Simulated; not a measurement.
Reaction (atomization): `C[O][SnH][SH]`• → C• + 5 H• + O• + S• + Sn•

Calculated with an electronic-structure code (gas phase, PBE0-D4/def2-TZVP geometries, no zero-point term in ΔE). CBS: MP2 limit from def2 TZ/QZ plus the TZ coupled-cluster correction, frozen cores. This one scheme is used for every species, atoms too. DFT in def2-TZVPP. B3LYP here is the variant with VWN-RPA as its local correlation; programs differ in this. No spin–orbit coupling; open shells (•) take unrestricted orbitals. Spin–orbit coupling would lower the free atoms: a little for C, O, S; strongly for Sn. Elements past krypton have def2 core potentials. Bonds to Sn are less sure, by a few kJ/mol each and by 10 to 20 or more in all where they break to atoms, as the def2 sets lack core-valence functions. One conformer a species, not always the lowest.

```json
{"level": "PBE-D4", "ΔE (kJ/mol)": "2877.8", "difference from CCSD(T)/CBS": "50.6"}
{"level": "r2SCAN-D4", "ΔE (kJ/mol)": "2835.2", "difference from CCSD(T)/CBS": "8.0"}
{"level": "PBE0-D4", "ΔE (kJ/mol)": "2806.4", "difference from CCSD(T)/CBS": "-20.8"}
{"level": "B3LYP-D4", "ΔE (kJ/mol)": "2813.9", "difference from CCSD(T)/CBS": "-13.3"}
{"level": "ωB97X-V", "ΔE (kJ/mol)": "2830.5", "difference from CCSD(T)/CBS": "3.3"}
{"level": "ωB97M-V", "ΔE (kJ/mol)": "2820.9", "difference from CCSD(T)/CBS": "-6.3"}
{"level": "B2PLYP", "ΔE (kJ/mol)": "2771.9", "difference from CCSD(T)/CBS": "-55.3"}
{"level": "PBE", "ΔE (kJ/mol)": "2858.7", "difference from CCSD(T)/CBS": "31.5"}
{"level": "r2SCAN", "ΔE (kJ/mol)": "2830.7", "difference from CCSD(T)/CBS": "3.5"}
{"level": "PBE0", "ΔE (kJ/mol)": "2790.1", "difference from CCSD(T)/CBS": "-37.1"}
{"level": "B3LYP", "ΔE (kJ/mol)": "2782.8", "difference from CCSD(T)/CBS": "-44.4"}
{"level": "HF/def2-TZVPP", "ΔE (kJ/mol)": "1939.4", "difference from CCSD(T)/CBS": "-887.8"}
{"level": "MP2/def2-TZVPP", "ΔE (kJ/mol)": "2754.6", "difference from CCSD(T)/CBS": "-72.6"}
{"level": "SCS-MP2/def2-TZVPP", "ΔE (kJ/mol)": "2746.2", "difference from CCSD(T)/CBS": "-81.0"}
{"level": "CCSD/def2-TZVPP", "ΔE (kJ/mol)": "2684.5", "difference from CCSD(T)/CBS": "-142.7"}
{"level": "CCSD(T)/def2-TZVPP", "ΔE (kJ/mol)": "2736.1", "difference from CCSD(T)/CBS": "-91.1"}
{"level": "HF/def2-QZVPP", "ΔE (kJ/mol)": "1946.5", "difference from CCSD(T)/CBS": "-880.7"}
{"level": "MP2/def2-QZVPP", "ΔE (kJ/mol)": "2809.4", "difference from CCSD(T)/CBS": "-17.8"}
{"level": "SCS-MP2/def2-QZVPP", "ΔE (kJ/mol)": "2806.8", "difference from CCSD(T)/CBS": "-20.4"}
{"level": "HF/CBS(def2)", "ΔE (kJ/mol)": "1947.5", "difference from CCSD(T)/CBS": "-879.7"}
{"level": "MP2/CBS(def2)", "ΔE (kJ/mol)": "2845.7", "difference from CCSD(T)/CBS": "18.5"}
{"level": "CCSD/CBS(def2)", "ΔE (kJ/mol)": "2775.5", "difference from CCSD(T)/CBS": "-51.7"}
{"level": "CCSD(T)/CBS", "ΔE (kJ/mol)": "2827.2", "difference from CCSD(T)/CBS": "0"}
```

Largest T1 diagnostic among the species: 0.018.

The D4 term adds +31.1 kJ/mol with B3LYP and +16.3 kJ/mol with PBE0; it sums over pairs of atoms, weighted by their polarisabilities, and B3LYP, whose exchange is more repulsive, gets the larger term. From PBE to PBE0 (25 % exact exchange), in def2-TZVPP and without D4, ΔE moves by −68.6 kJ/mol: exact exchange takes away binding that semilocal exchange gives to molecules.

For atomizations the MP2-based limit and the directly extrapolated one differ by several kJ/mol either way, and by 10 to 25 for some Ge, Se and Sn compounds, so smaller differences from it don't rank the levels.

Wall times of runs on species here (9 atoms): PBE-D4/def2-TZVPP single point, 8 s on 2 threads; B3LYP-D4/def2-TZVPP single point, 11 s on 2 threads; r2SCAN-D4/def2-TZVPP single point, 13 s on 2 threads; CCSD(T)/def2-TZVPP single point, 17 s on one NVIDIA H100 GPU, with 2 threads; wB97X-V/def2-TZVPP single point, 21 s on 2 threads; PBE0-D4/def2-TZVP relaxation, 48 s on one NVIDIA H100 GPU, with 2 threads. The processor was AMD EPYC 7R13. The hosts and some GPUs were shared with other jobs. The program was a development build.
